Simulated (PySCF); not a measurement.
From one molecule to another.

First species: C2H7OP.
SMILES: `C[PH](C)=O`

Second species: C2H2BBr.
SMILES: `C#CBBr`

Levels: CAM-B3LYP/def2-SVPD for dipole moment, HOMO energy, LUMO energy, HOMO–LUMO gap, static isotropic polarisability and electronic spatial extent ⟨r²⟩ about the centre of nuclear charge; TDDFT CAM-B3LYP/def2-SVPD for lowest singlet excitation; TDA CAM-B3LYP/def2-SVPD for lowest triplet excitation (Tamm–Dancoff); ΔSCF CAM-B3LYP/def2-SVPD for vertical ionisation energy; PBE0-D3(BJ)/def2-SVP for rotational constant A and rotational constant C. Geometries: PBE0-D3(BJ)/def2-SVP. Each species is one conformer at its optimised geometry, gas phase, non-relativistic unless stated; the electronic structure was computed with PySCF and density fitting.

Task: Which has the higher vertical ionisation energy?

Result: The second: 10.77 eV against 10.05 eV, a difference of 0.72 eV.

Task: Which has the higher ⟨r²⟩?

Result: The second: 581 bohr² against 396 bohr², a difference of 185 bohr².

Task: Which of the two has the higher T1 energy, and by how much?

Result: The first: 7.06 eV against 3.93 eV, a difference of 3.13 eV.

Task: Which has the higher rotational constant A?

Result: The second: 29.843 GHz against 6.706 GHz, a difference of 23.137 GHz.

Task: Which has the higher HOMO–LUMO gap?

Result: The first: 10.26 eV against 8.23 eV, a difference of 2.03 eV.

Task: Which of the two has the higher static isotropic polarisability, and by how much?

Result: The second: 59.6 au against 53.2 au, a difference of 6.4 au.

Task: Which of the two has the higher LUMO energy, and by how much?

Result: The first: 1.09 eV against -1.44 eV, a difference of 2.53 eV.

Task: Which has the higher HOMO energy?

Result: The first: -9.17 eV against -9.67 eV, a difference of 0.50 eV.

On the first: No computed singlet falls in the visible range (750 to 380 nm, 1.65 to 3.26 eV); S1 lies 4.07 eV above its blue end. The principal polarisabilities are 48.9, 54.1 and 56.6 au; their mean is the isotropic value.

On the second: The vertical singlet–triplet gap S1 − T1 is 0.31 eV (TDDFT singlet less Tamm–Dancoff triplet; S1: HOMO−1→LUMO, weight 0.87; T1: HOMO−2→LUMO, weight 0.78). The polarisability is 8.82 Å³ as a volume (1 au = 0.148185 Å³), or 1.10 au for each of the 54 electrons. The calculation is non-relativistic and has no spin–orbit coupling, an omission that weighs most on bromine.

Wall time of the runs with 6 to 11 atoms in the input: PBE0-D3(BJ)/def2-SVP geometry optimisation (2 runs), 16 to 29 s each; TDDFT CAM-B3LYP/def2-SVPD (2 runs), 58 to 93 s each. They ran on one thread of Arm Neoverse N1. Each time covers all that its run computed. The hosts were shared with other jobs.
